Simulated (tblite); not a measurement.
Compound: C5H10F2Si.
Geometry (GFN2-xTB, Å), atoms numbered from 1 in this order:
```
atom  x, y, z in Å
C1    -2.8439   -0.0144    0.2373
C2    -1.3878    0.3729   -0.0170
Si3   -0.2605   -1.1285   -0.2886
F4    -0.8147   -1.9377   -1.5793
C5     1.5173   -0.6041   -0.7480
C6     2.1936    0.1349    0.3480
C7     2.4876    1.4196    0.2915
F8     3.0770    2.0604    1.3221
H9    -2.9321   -0.6002    1.1490
H10   -3.4674    0.8721    0.3385
H11   -3.2280   -0.6114   -0.5861
H12   -1.0259    0.9696    0.8217
H13   -1.3474    1.0225   -0.8949
H14   -0.3010   -2.1176    0.7807
H15    2.0891   -1.5035   -0.9795
H16    1.4990    0.0104   -1.6488
H17    2.4364   -0.4223    1.2412
H18    2.2998    2.0835   -0.5396
```

Calculated harmonic vibrations of the isolated species, GFN2-xTB (tblite), most abundant isotopes, no scaling. Errors from tens to a few hundred cm⁻¹ against measured bands are possible. Modes of hydrogen on silicon can be 10 to 20 % off. One conformer, not necessarily the lowest.

Harmonic wavenumbers (cm⁻¹): 29.5, 42.4, 56.9, 121.6, 139.6, 173.5, 204.3, 261.1, 273.9, 282.4, 350.2, 507.7, 623.0, 636.2, 679.5, 714.8, 729.0, 775.4, 793.1, 812.5, 982.8, 984.6, 1023.1, 1030.7, 1073.7, 1113.4, 1150.4, 1200.3, 1236.6, 1256.0, 1267.8, 1293.7, 1419.6, 1456.4, 1472.1, 1508.7, 1509.2, 1726.9, 2306.2, 2960.0, 2978.5, 2986.9, 2989.3, 3021.4, 3036.6, 3043.8, 3077.5, 3090.1.

A = 2629, B = 757.0, C = 621.3 MHz; mass 136.052 u (most abundant isotopes); point group C1, symmetry number 1.

**Question.** Zero-point energy?

**Answer.** ½Σν̃ = 30201 cm⁻¹ = 86.35 kcal/mol.

**Question.** Entropy at 350 K, 1 bar (ideal gas, RRHO, classical rotation)?

**Answer.** Translation 41.46, rotation 30.42, vibration 41.03: S = 112.9 cal/(mol K).

**Question.** And Cp and H(350 K) − H(0)?

**Answer.** Cp = 44.15 cal/(mol K), of which vibrations give 36.20 (their classical limit is 48 R = 95.4); H(350 K) − H(0) = 9.67 kcal/mol without the zero-point energy, 6.89 from vibrations.

**Question.** Blend soft modes into free rotors: weight 1/[1 + (100 cm⁻¹/ν̃)⁴] for the oscillator and the rest for a rotor with moment μB/(μ + B), μ = h/(8π²ν), B = 10⁻⁴⁴ kg m². What vibrational entropy results?

**Answer.** 36.08 cal/(mol K) in place of 41.03, which changes −T·S at 350 K by +1.73 kcal/mol.

**Question.** How do the functions run with temperature in this model?

**Answer.** 
| T (K) | S (cal/(mol K)) | Cp (cal/(mol K)) | H − H(0) (kcal/mol) | G − H(0) (kcal/mol) | ln q(vib) |
| --- | --- | --- | --- | --- | --- |
| 150 | 84.4 | 25.9 | 2.68 | -9.98 | 4.68 |
| 250 | 99.7 | 34.9 | 5.72 | -19.21 | 7.83 |
| 298.15 | 106.2 | 39.4 | 7.51 | -24.16 | 9.25 |
| 400 | 119.1 | 48.4 | 11.99 | -35.65 | 12.14 |
| 600 | 141.5 | 62.3 | 23.15 | -61.77 | 17.48 |
| 900 | 169.5 | 75.6 | 43.99 | -108.57 | 24.76 |

q(vib) and H(0) count from the zero-point level.

**Question.** Which modes carry the vibrational entropy at 350 K?

**Answer.** 29.5 cm⁻¹: 6.18; 42.4 cm⁻¹: 5.46; 56.9 cm⁻¹: 4.88; 121.6 cm⁻¹: 3.39; 139.6 cm⁻¹: 3.12; 173.5 cm⁻¹: 2.70 cal/(mol K); the other 42 give 15.31 together.

**Question.** What must be added to the electronic energy to get the Gibbs energy at 350 K and 1 bar?

**Answer.** ZPE + [H(350 K) − H(0)] − T·S = 86.35 + 9.67 − 39.52 = 56.50 kcal/mol.

Hindered rotation and anharmonicity are outside this model. Other conformers, if any are populated, would add a mixing term that is left out. The structure is chiral; the term R ln 2 for an equal mix with its mirror image is left out.

The GFN2-xTB harmonic vibrations run behind this (18 atoms in its input) took 0.57 s of wall time on one thread of Arm Neoverse V2. The host was shared with other jobs.
